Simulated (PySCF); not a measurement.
Choosing a molecule for a target property.

All species are isolated and taken at one optimised geometry, non-relativistic unless stated. Electronic properties by PySCF.

Dipoles, sizes and rotational constants follow the conformer. The torsions of the flexible species, by atom-mapped SMILES:
- `[CH2:1]=[C:2]([CH:3]=[O:4])[SiH2:5][O:6][C:7]([CH3:8])=[S:9]`: C1–C2–C3–O4 180°, C1–C2–Si5–O6 14°, C2–Si5–O6–C7 -75°, Si5–O6–C7–C8 -178°
- `[CH2:1]=[CH:2][Si@H:3]([NH:4][CH3:5])[C:6](=[CH2:7])[O:8][SiH3:9]`: C1–C2–Si3–N4 -130°, C2–Si3–N4–C5 60°, C2–Si3–C6–C7 -38°, Si3–C6–O8–Si9 -179°
- `[CH2:1]=[CH:2][C@H:3]([CH3:4])/[C:5](=[CH:6]\[F:7])[S:8][CH3:9]`: C1–C2–C3–C4 0°, C2–C3–C5–C6 58°, C3–C5–S8–C9 -178°
- `[O:1]=[C:2]([CH2:3][CH2:4][SiH3:5])[SiH2:6][CH2:7][Cl:8]`: O1–C2–C3–C4 -20°, C2–C3–C4–Si5 44°, O1–C2–Si6–C7 36°, C2–Si6–C7–Cl8 -178°
- `[CH2:1]=[CH:2]/[C:3]([Cl:4])=[C:5](/[CH2:6][CH3:7])[C:8](=[O:9])[F:10]`: C1–C2–C3–Cl4 16°, C3–C5–C6–C7 -88°, C3–C5–C8–O9 -160°

Task: Wanted: smallest rotational constant between 0.55 GHz and 3 GHz (GFN2-xTB) and HOMO–LUMO gap above 6 eV (PBE0/pcSseg-1), at GFN2-xTB geometries. Which candidate meets both?
A. `C=C[Si@H](NC)C(=C)O[SiH3]`
B. `C[SiH2]F`
C. `C=C[C@H](C)/C(=C\F)SC`
D. `O=C(CC[SiH3])[SiH2]CCl`
E. `C=C(C=O)[SiH2]OC(C)=S`

Result: C. Computed values:
```csv
species,smallest rotational constant,HOMO–LUMO gap
O=C(CC[SiH3])[SiH2]CCl,0.376 GHz,5.52 eV
C=C[Si@H](NC)C(=C)O[SiH3],0.499 GHz,6.20 eV
C=C(C=O)[SiH2]OC(C)=S,0.603 GHz,4.53 eV
C=C[C@H](C)/C(=C\F)SC,0.755 GHz,6.39 eV
C[SiH2]F,5.449 GHz,9.82 eV
```

Task: Wanted: dipole moment above 2.2 D (PBE0/pcSseg-1) and HOMO energy below -7.4 eV (PBE0/pcSseg-1), at GFN2-xTB geometries. Which candidate meets both?
A. `C=C/C(Cl)=C(/CC)C(=O)F`
B. `C[SiH2]F`
C. `C=C[Si@H](NC)C(=C)O[SiH3]`
D. `O=C(CC[SiH3])[SiH2]CCl`
E. `C=C(C=O)[SiH2]OC(C)=S`
F. `C=C[C@H](C)/C(=C\F)SC`

Result: A. Computed values:
```csv
species,dipole moment,HOMO energy
C=C[Si@H](NC)C(=C)O[SiH3],0.33 D,-6.54 eV
C=C[C@H](C)/C(=C\F)SC,1.74 D,-6.12 eV
C[SiH2]F,1.97 D,-9.24 eV
O=C(CC[SiH3])[SiH2]CCl,2.50 D,-7.29 eV
C=C/C(Cl)=C(/CC)C(=O)F,2.74 D,-7.49 eV
C=C(C=O)[SiH2]OC(C)=S,3.22 D,-6.72 eV
```

Time and hardware: 6 timed runs behind this (PBE0/pcSseg-1 NMR shielding; inputs of 8 to 22 atoms) took 3.9 s to 2 min of wall time each (median 53 s), on one thread of Arm Neoverse N1 or Arm Neoverse V1 (where recorded). Some hosts were shared with other jobs, which can slow a run.
